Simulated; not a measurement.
All-electron atom: Lr in [Rn] 5f14 7s1 7p1 6d1 (not the ground configuration).

Method: Dirac Kohn-Sham, PBE, spin-unpolarised, spherical densities, point nucleus; open shells are shared between the two j in proportion to 2j + 1; computed with a radial shooting solver on a logarithmic mesh with Libxc functionals.

Energy parts (eV):
part                       energy
total                 -1028191.50
kinetic                1367478.52
electron-nucleus      -2755779.25
Hartree                 376310.84
exchange-correlation    -16201.61

Orbitals (lengths in bohr, moments of r in powers of bohr):
orbital      occ.  eigenvalue (eV)      <r>      <r^2>
1s1/2           2        -153849.5  0.01138  0.0001856
2s1/2           2        -30054.32  0.04689   0.002683
2p1/2           2        -29054.91  0.03730   0.001798
2p3/2           4        -22208.59  0.04918   0.002953
3s1/2           2        -7846.984   0.1231    0.01752
3p1/2           2        -7398.276   0.1149    0.01556
3p3/2           4        -5774.331   0.1361    0.02157
3d3/2           4        -5107.917   0.1165    0.01595
3d5/2           6        -4804.493   0.1225    0.01750
4s1/2           2        -2125.612   0.2651    0.07953
4p1/2           2        -1918.052   0.2619    0.07830
4p3/2           4        -1471.366   0.3018     0.1035
4d3/2           4        -1155.861   0.2947     0.1000
4d5/2           6        -1078.281   0.3059     0.1075
4f5/2           6        -662.5787   0.2873    0.09573
4f7/2           8        -640.6527   0.2926    0.09914
5s1/2           2        -498.2718   0.5351     0.3204
5p1/2           2        -411.5601   0.5499     0.3399
5p3/2           4        -292.9513   0.6330     0.4501
5d3/2           4        -169.1509   0.6869     0.5360
5d5/2           6        -151.8476   0.7147     0.5804
5f5/2           6         -14.5989   0.9774      1.165
5f7/2           8         -11.9503    1.013      1.261
6s1/2           2         -72.1923    1.174      1.542
6p1/2           2         -45.9433    1.303      1.913
6p3/2           4         -27.5285    1.591      2.862
6d3/2         0.4          -3.0031    2.837      9.914
6d5/2         0.6          -2.2812    3.172      12.50
7s1/2           1          -6.2769    3.387      13.03
7p1/2    0.333333          -2.6159    4.541      23.77
7p3/2    0.666667          -1.6308    5.678      37.13

The highest occupied level is 7p3/2 at -1.631 eV. Summed over all electrons, <r^2> = 104.8 bohr^2, which gives a Langevin (diamagnetic) susceptibility term of -83 x 10^-6 cm^3/mol. The density falls to 0.001 e/bohr^3 at r = 5.24 bohr.

Timing: the run behind this took 0.25 s on one thread (processor not recorded).
